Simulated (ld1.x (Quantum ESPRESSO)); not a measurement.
# Building the ultrasoft potential for zirconium (Zr) (PBE, fully relativistic).

The input file (ld1.x (Quantum ESPRESSO) 7.5):

```
&input
   title='Zr', zed=40., rel=2, dft='PBE', iswitch=3,
   config='[Kr] 4d2 5s2 5p0', rel_dist='average',
   nld=5, rlderiv=4.75, eminld=-2.0, emaxld=5.0, deld=0.02
 /
 &inputp
   pseudotype=3, tm=.true., lloc=-2, rcloc=2.70,
   nlcc=.true., rcore=1.80,
   file_pseudopw='Zr.UPF', file_wfcaegen='ae.wfc', file_wfcncgen='nc.wfc', file_beta='beta', file_chi='chi', file_wfcusgen='us.wfc'
 /
6
5S  1  0   2.00   0.00  2.00  2.50  0.0
5S  1  0   0.00   4.55  2.00  2.50  0.0
5P  2  1   0.00   0.00  3.50  4.40  0.0
5P  2  1   0.00   3.80  3.50  4.40  0.0
4D  3  2   2.00   0.00  2.45  2.60  0.0
4D  3  2   0.00   0.70  2.45  2.60  0.0
 &test
   configts(1)='4d2 5s2 5p0'
 /
```

Command:

```bash
ld1.x < Zr.in > Zr.out
```

Resulting log (shortened: banner, matrices, multipoles, cross overlaps and the repeated all-electron block are left out):

```
[... start of the log left out ...]
      Wfc   4D  rcut= 2.426  Using Troullier-Martins method
      Wfc-us  4D rcutus= 2.615  Estimated cut-off energy=    27.43 Ry

       Warning: n=3, l=2 expected 0 nodes, found 1
       Setting wfc to zero for this iteration
       (This warning will only be printed once per wavefunction)

       Zero norm: self consistency problem; state:  2 (l=  2, j=2.5)

       Warning: n=1, l=0 expected 0 nodes, found 1
       Setting wfc to zero for this iteration
       (This warning will only be printed once per wavefunction)

       Zero norm: self consistency problem; state:  3 (l=  0, j=0.5)

     ------------------- End of pseudopotential generation -------------------

     Computing logarithmic derivative in   4.73457
       Zero norm: self consistency problem; state:  1 (l=  2, j=1.5)
       Zero norm: self consistency problem; state:  2 (l=  2, j=2.5)
       Zero norm: self consistency problem; state:  3 (l=  0, j=0.5)
       Zero norm: self consistency problem; state:  1 (l=  2, j=1.5)
       Zero norm: self consistency problem; state:  2 (l=  2, j=2.5)
       Zero norm: self consistency problem; state:  3 (l=  0, j=0.5)
       Zero norm: self consistency problem; state:  1 (l=  2, j=1.5)
       Zero norm: self consistency problem; state:  3 (l=  0, j=0.5)
       Zero norm: self consistency problem; state:  1 (l=  2, j=1.5)
       Zero norm: self consistency problem; state:  2 (l=  2, j=2.5)
       Zero norm: self consistency problem; state:  3 (l=  0, j=0.5)

 %%%%%%%%%%%%%%%%%%%%%%%%%%%%%%%%%%%%%%%%%%%%%%%%%%%%%%%%%%%%%%%%%%%%%%%%%%%%%%
     Error in routine run_pseudo (1):
     Errors in PS-KS equation
 %%%%%%%%%%%%%%%%%%%%%%%%%%%%%%%%%%%%%%%%%%%%%%%%%%%%%%%%%%%%%%%%%%%%%%%%%%%%%%

     stopping ...
```

The run stopped because the pseudo-atom solver did not find the valence states with the expected number of nodes, which is the usual sign of a ghost state.

The run took about 0.62 s on one core of a shared server CPU.
